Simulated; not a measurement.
Ionisation ladder of gallium, from Ga18+ to Ga26+. Each ion is in the ground configuration listed by NIST, and IE = E(next ion) - E(this ion). All-electron calculation, scalar-relativistic Kohn-Sham, r2SCAN, spin-polarised, spherical densities, finite nucleus; open shells are filled with parallel spins first; meta-GGA in the generalised Kohn-Sham scheme; Fermi nuclear charge, rms radius 3.9973 fm. Program: a radial shooting solver on a logarithmic mesh with Libxc functionals.

[
 {"species": "Ga18+", "configuration": "[Ne] 3s2 3p1", "E (hartree)": "-1767.25971", "IE, Delta-SCF (eV)": "677.29", "-e(HOMO) (eV)": "658.26", "HOMO": "3p up", "<r> HOMO (bohr)": "0.536", "IE, NIST (eV)": "677", "kind": "semi-emp.", "error (eV)": "+0.3"},
 {"species": "Ga19+", "configuration": "[Ne] 3s2", "E (hartree)": "-1742.36980", "IE, Delta-SCF (eV)": "762.56", "-e(HOMO) (eV)": "747.44", "HOMO": "3s", "<r> HOMO (bohr)": "0.541", "IE, NIST (eV)": "766", "kind": "semi-emp.", "error (eV)": "-3.1"},
 {"species": "Ga20+", "configuration": "[Ne] 3s1", "E (hartree)": "-1714.34619", "IE, Delta-SCF (eV)": "807.10", "-e(HOMO) (eV)": "791.86", "HOMO": "3s up", "<r> HOMO (bohr)": "0.535", "IE, NIST (eV)": "807.31", "kind": "semi-emp.", "error (eV)": "-0.2"},
 {"species": "Ga21+", "configuration": "[Ne]", "E (hartree)": "-1684.68567", "IE, Delta-SCF (eV)": "2024.2", "-e(HOMO) (eV)": "1967.7", "HOMO": "2p", "<r> HOMO (bohr)": "0.186", "IE, NIST (eV)": "2010", "kind": "semi-emp.", "error (eV)": "+14.2"},
 {"species": "Ga22+", "configuration": "[He] 2s2 2p5", "E (hartree)": "-1610.29675", "IE, Delta-SCF (eV)": "2137.8", "-e(HOMO) (eV)": "2081.5", "HOMO": "2p down", "<r> HOMO (bohr)": "0.184", "IE, NIST (eV)": "2129", "kind": "semi-emp.", "error (eV)": "+8.8"},
 {"species": "Ga23+", "configuration": "[He] 2s2 2p4", "E (hartree)": "-1531.73340", "IE, Delta-SCF (eV)": "2249.1", "-e(HOMO) (eV)": "2194.4", "HOMO": "2p down", "<r> HOMO (bohr)": "0.182", "IE, NIST (eV)": "2258", "kind": "semi-emp.", "error (eV)": "-8.9"},
 {"species": "Ga24+", "configuration": "[He] 2s2 2p3", "E (hartree)": "-1449.08200", "IE, Delta-SCF (eV)": "2419.6", "-e(HOMO) (eV)": "2358.7", "HOMO": "2p up", "<r> HOMO (bohr)": "0.178", "IE, NIST (eV)": "2391", "kind": "semi-emp.", "error (eV)": "+28.6"},
 {"species": "Ga25+", "configuration": "[He] 2s2 2p2", "E (hartree)": "-1360.16162", "IE, Delta-SCF (eV)": "2541.8", "-e(HOMO) (eV)": "2481.1", "HOMO": "2p up", "<r> HOMO (bohr)": "0.175", "IE, NIST (eV)": "2544", "kind": "semi-emp.", "error (eV)": "-2.1"},
 {"species": "Ga26+", "configuration": "[He] 2s2 2p1", "E (hartree)": "-1266.75211", "IE, Delta-SCF (eV)": "2661.3", "-e(HOMO) (eV)": "2602.6", "HOMO": "2p up", "<r> HOMO (bohr)": "0.173", "IE, NIST (eV)": "2683", "kind": "semi-emp.", "error (eV)": "-21.7"}
]

Reference values: NIST Atomic Spectra Database (exp. = measured, semi-emp. = semi-empirical, theory = theoretical value adopted there). Errors are taken from the NIST values before rounding. The ionisation energy per charge of the ion left behind rises most, in proportion, at Ga21+ ([Ne]), from 38.434 to 92.010 eV. Against the entries that are not theoretical the mean signed error is +0.1 % and the largest +1.2 %. Open shells are spherical and high-spin; term and fine-structure splittings are not resolved.

Time and hardware: 10 timed runs behind this needed 0.06 to 3.7 s of wall time each (median 0.08 s), on one thread (processor not recorded).
